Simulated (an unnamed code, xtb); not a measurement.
One start relaxed at several levels (xtb for GFN2-xTB, else the unnamed code in def2-SVP; the unnamed code runs restricted): Ga2(mu-Cl)2Cl4 (intended: bonds 8 Cl–Ga), every atom displaced at random, sigma 0.10 A.

```xyz
8

Ga    -0.1650     1.2496    -1.1150
Ga     0.0332    -1.0489     1.1102
Cl    -1.5627     0.4030     0.4115
Cl     0.5824     3.0703    -0.6082
Cl    -0.6912     0.6789    -3.1363
Cl     1.5753    -0.3661    -0.4174
Cl     0.6977    -0.7846     3.0816
Cl    -0.4700    -3.2022     0.6736
```
Charge 0, spin multiplicity 1.

PBE started from a stationary point reached with GFN2-xTB; PBE0 started from a stationary point reached with GFN2-xTB. Bonds are judged by distance (1.2 times the sum of covalent radii, 1.32 for bridging hydrogen, 1.5 where pieces are held stiffly; atoms across a flat four-ring of two O, N, S or halogen bridges, and doubly bridged s-block atoms, are not joined).

```csv
level,first stationary point,lowering from it (kcal/mol),final structure,point group,Cl–Ga bonds (Å),lowest mode (cm⁻¹),"rough cost (core-s, shared machine)"
GFN2-xTB,very flat minimum (lowest mode 17 cm⁻¹; its symmetry is not resolved),0.0,same bonds,D2h,2.082 to 2.309,17,-
PBE,very flat minimum (lowest mode 12 cm⁻¹; its symmetry is not resolved),0.0,same bonds,D2h,2.144 to 2.361,12,400 (from a pre-relaxed start)
PBE0,very flat minimum (lowest mode 14 cm⁻¹; its symmetry is not resolved),0.0,same bonds,D2h,2.126 to 2.338,14,700 (from a pre-relaxed start)
```
